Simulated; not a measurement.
Isolated molecules relaxed with PBE0-D4/def2-TZVP; ΔE leaves out vibrations. CCSD(T)/CBS is the MP2 limit (def2-TZVPP, def2-QZVPP) plus CCSD(T) − MP2 in def2-TZVPP, frozen cores. This one scheme is used for every species, atoms too. For atomizations the MP2-based limit and the directly extrapolated one differ by several kJ/mol either way, and by 10 to 25 for some Ge, Se and Sn compounds, so smaller differences from it don't rank the levels. Functionals use def2-TZVPP. B3LYP here is the variant with VWN-RPA as its local correlation; programs differ in this. HSE06 is defined as in plane-wave codes. Open shells (•) are unrestricted, without spin–orbit coupling. Spin–orbit coupling would lower the free atoms: a little for C, Si. Elements past krypton have def2 core potentials. Bonds to Sb are less sure, by a few kJ/mol each and by 10 to 20 or more in all where they break to atoms, as the def2 sets lack core-valence functions. One conformer a species, not always the lowest.

Reaction (atomization): `C[SiH2][CH2][SbH2]` → 2 C• + 9 H• + Sb• + Si•

| level | ΔE (kcal/mol) |
| --- | --- |
| HSE06-D4 | 1007.8 |
| ωB97M-V | 1012.5 |
| B3LYP | 1002.9 |
| r2SCANh | 1004.9 |
| r2SCAN0 | 999.9 |
| HF/def2-SVP | 746.7 |
| MP2/def2-TZVPP | 982.8 |
| HF/def2-QZVPP | 749.7 |

(1) What does CCSD(T)/CBS give? (An estimate is asked.)

Largest T1 diagnostic among the species: 0.012.

Results:

(1) The calculation gave: +1014.1 kcal/mol. The listed levels differ from it by -6.3, -1.6, -11.2, -9.2, -14.2, -267.4, -31.3, -264.4 kcal/mol.

From PBE to PBE0 (25 % exact exchange), in def2-TZVPP and without D4, ΔE moves by −7.2 kcal/mol: exact exchange takes away binding that semilocal exchange gives to molecules. Leaving LDA and LC-ωPBE aside and taking each functional with its dispersion term where it has one, the values, not all of them listed here, spread over 22.5 kcal/mol, from BHLYP-D4 to B97M-V. LDA lies +127.3 kcal/mol from PBE without D4, its usual overbinding. At CCSD(T), def2-SVP lies −65.2 kcal/mol from the extrapolated value and def2-TZVPP −24.9 kcal/mol: correlation converges slowly with the basis, and small sets miss more of it in the bonded molecule than in its fragments.

Wall times of runs on species here (13 atoms): LC-wPBE/def2-TZVPP single point, 2.5 s; BHLYP-D4/def2-TZVPP single point, 2.8 s; B97M-V/def2-TZVPP single point, 6.5 s; wB97M-V/def2-TZVPP single point, 9 s; PBE0-D4/def2-TZVP relaxation, 96 s; CCSD(T)/def2-TZVPP single point, 2.8 min. They ran on 4 threads of Intel Xeon Platinum 8488C. The hosts were shared, and the program was a development build.
